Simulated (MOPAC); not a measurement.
MOPAC input (PM6):

```
PM6 FORCE THERMO(298,298) PRECISE LET CHARGE=-1 GEO-OK AUX(PRECISION=9) THREADS=1
CH2F

C    -0.66992092 1    0.09452817 1    0.08704915 1
F     0.67962806 1   -0.10614801 1   -0.03422935 1
H    -0.92911987 1    1.10365747 1   -0.03999614 1
H    -1.22277315 1   -0.66818429 1   -0.37589200 1
```

From the last part of the output:

```
     H    4   3.653550   0.753500   0.479300   4.294002

          HEAT OF FORMATION =     -14.683310 KCALS/MOLE

          ZERO POINT ENERGY      13.635 KCAL/MOL

           NORMAL COORDINATE ANALYSIS (Total motion = 1 Angstrom)

   Root No.       1         2         3         4         5         6

                 1 A'      1 A"      2 A'      3 A'      2 A"      4 A'

                 469.6    1073.4    1157.1    1324.2    2744.1    2769.5

           1    0.0298   -0.0000    0.2963   -0.0565    0.0000    0.0274
           2    0.0331    0.0697   -0.0075    0.0015   -0.0600   -0.0056
           3   -0.0897    0.0257    0.0203   -0.0039   -0.0221    0.0151
           4   -0.0065    0.0000   -0.2126   -0.0068    0.0000    0.0022
           5   -0.0055   -0.0318    0.0027    0.0026   -0.0017   -0.0005
           6    0.0148   -0.0117   -0.0074   -0.0071   -0.0006    0.0014
           7   -0.1163   -0.4261    0.2381    0.4012   -0.1959   -0.1841
           8   -0.0828   -0.1314    0.0012    0.1712    0.4241    0.4439
           9    0.4177   -0.0000   -0.0581    0.1656    0.0000    0.0468
          10   -0.1163    0.4261    0.2381    0.4012    0.1959   -0.1841
          11   -0.2082   -0.1000    0.0368   -0.2377    0.3226   -0.3680
          12    0.3715   -0.0853   -0.0450    0.0148    0.2752   -0.2525

           MASS-WEIGHTED COORDINATE ANALYSIS (NORMAL COORDINATES)

   Root No.       1         2         3         4         5         6

                 1 A'      1 A"      2 A'      3 A'      2 A"      4 A'

                 469.6    1073.4    1157.1    1324.2    2744.1    2769.5

           1    0.1433   -0.0000    0.7188   -0.2830    0.0000    0.1369
           2    0.1591    0.3456   -0.0182    0.0073   -0.2974   -0.0277
           3   -0.4315    0.1274    0.0494   -0.0197   -0.1096    0.0753
           4   -0.0393    0.0000   -0.6486   -0.0430    0.0000    0.0138
           5   -0.0331   -0.1983    0.0083    0.0164   -0.0104   -0.0032
           6    0.0897   -0.0731   -0.0226   -0.0446   -0.0038    0.0087
           7   -0.1621   -0.6117    0.1673    0.5817   -0.2813   -0.2661
           8   -0.1154   -0.1887    0.0009    0.2483    0.6088    0.6418
           9    0.5823   -0.0000   -0.0408    0.2401    0.0000    0.0676
          10   -0.1621    0.6117    0.1673    0.5817    0.2813   -0.2661
          11   -0.2902   -0.1436    0.0258   -0.3447    0.4631   -0.5321
          12    0.5178   -0.1225   -0.0316    0.0215    0.3951   -0.3651

          DESCRIPTION OF VIBRATIONS

 VIBRATION          1    1A'         ATOM PAIR     ENERGY CONTRIBUTION    RADIAL
 FREQUENCY           469.55         C 1 -- H 3         +43.5% ( 69.1%)      1.7%
 TRANSITION DIPOLE   1.5559         C 1 -- H 4         +43.5% ( 69.1%)      1.7%
 TRAVEL (Ang.)       0.3913         C 1 -- F 2         +13.0% ( 37.7%)      9.7%
 REDUCED MASS        0.9380
 EFFECTIVE MASS      3.1887
 FORCE CONSTANT      0.1218

 VIBRATION          2    1A"         ATOM PAIR     ENERGY CONTRIBUTION    RADIAL
 FREQUENCY          1073.35         C 1 -- H 4         +45.5% ( 77.1%)     10.6%
 TRANSITION DIPOLE   0.0321         C 1 -- H 3         +45.5% ( 77.1%)     10.6%
 TRAVEL (Ang.)       0.3242         C 1 -- F 2          +9.0% ( 34.3%)      0.0%
 REDUCED MASS        0.5975
 EFFECTIVE MASS      2.7230
 FORCE CONSTANT      0.4056

 VIBRATION          3    2A'         ATOM PAIR     ENERGY CONTRIBUTION    RADIAL
 FREQUENCY          1157.08         C 1 -- F 2         +57.7% ( 98.8%)     99.7%
 TRANSITION DIPOLE   0.9174         C 1 -- H 4         +21.2% ( 59.9%)     16.0%
 TRAVEL (Ang.)       0.0939         C 1 -- H 3         +21.2% ( 59.9%)     16.0%
 REDUCED MASS        6.6136
 EFFECTIVE MASS     14.1698
 FORCE CONSTANT      5.2169

 VIBRATION          4    3A'         ATOM PAIR     ENERGY CONTRIBUTION    RADIAL
 FREQUENCY          1324.24         C 1 -- H 3         +47.8% ( 64.0%)      1.1%
 TRANSITION DIPOLE   0.2107         C 1 -- H 4         +47.8% ( 64.0%)      1.1%
 TRAVEL (Ang.)       0.3190         C 1 -- F 2          +4.5% ( 19.6%)     98.8%
 REDUCED MASS        0.5005
 EFFECTIVE MASS      1.6518
 FORCE CONSTANT      0.5171

 VIBRATION          5    2A"         ATOM PAIR     ENERGY CONTRIBUTION    RADIAL
 FREQUENCY          2744.12         C 1 -- H 3         +49.4% ( 72.4%)     98.0%
 TRANSITION DIPOLE   0.0375         C 1 -- H 4         +49.4% ( 72.4%)     98.0%
 TRAVEL (Ang.)       0.2156         C 1 -- F 2          +1.1% ( 11.0%)      0.0%
 REDUCED MASS        0.5289
 EFFECTIVE MASS      1.5785
 FORCE CONSTANT      2.3464

 VIBRATION          6    4A'         ATOM PAIR     ENERGY CONTRIBUTION    RADIAL
 FREQUENCY          2769.49         C 1 -- H 4         +49.9% ( 69.0%)     97.5%
 TRANSITION DIPOLE   0.2822         C 1 -- H 3         +49.9% ( 69.0%)     97.5%
 TRAVEL (Ang.)       0.2238         C 1 -- F 2          +0.3% (  5.1%)     75.1%
 REDUCED MASS        0.4862
 EFFECTIVE MASS      1.1492
 FORCE CONSTANT      2.1973

      SYMMETRY NUMBER FOR POINT-GROUP Cs  =  1

          SYSTEM IS A GROUND STATE

 CH2F

          MOLECULE IS NOT LINEAR

          THERE ARE  6 GENUINE VIBRATIONS IN THIS SYSTEM
          THIS THERMODYNAMICS CALCULATION IS LIMITED TO
          MOLECULES WHICH HAVE NO INTERNAL ROTATIONS

                    CALCULATED THERMODYNAMIC PROPERTIES
                                          *
   TEMP. (K)   PARTITION FUNCTION   H.O.F.    ENTHALPY  HEAT CAPACITY ENTROPY
                                   KCAL/MOL   CAL/MOLE    CAL/K/MOL  CAL/K/MOL

 298.00  VIB.     0.1128D+01                   191.3319     1.9918     0.8814
         ROT.     0.1835D+04                   888.2803     2.9808    17.9142
         INT.     0.2070D+04                  1079.6122     4.9726    18.7956
         TRA.     0.1835D+27                  1480.4672     4.9680    36.4133
         TOT.                      -14.683    2560.0794     9.9406    55.2089

   *: NOTE: HEATS OF FORMATION ARE RELATIVE TO THE
            ELEMENTS IN THEIR STANDARD STATE AT 298K
              (=  Standard Enthalpy of Formation).

            Hvib:  Zero-point energy is not included.
                   frequencies of less than zero cm-1 are not included.
            Hrot = (3/2)RT
            Htra = (3/2)RT + pV = (5/2)RT

            Heat capacity is Cp, not Cv

          For more information, see: HTTP://OpenMOPAC.net/Manual/thermochemistry.html

           FORCE CONSTANT IN CARTESIAN COORDINATES (Millidynes/A)

    ATOM   CHEMICAL       X               Y               Z
   NUMBER   SYMBOL  FORCE CONSTANT  FORCE CONSTANT  FORCE CONSTANT

      1       C        6.937906        5.770989        1.406588
      2       F        6.360844        0.525255        0.141580
      3       H        1.310606        3.623488        0.124871
      4       H        1.310599        2.397624        1.350741

 **********************
 *                    *
 * JOB ENDED NORMALLY *
 *                    *
 **********************
```

The dipole moment of an ion depends on the origin.
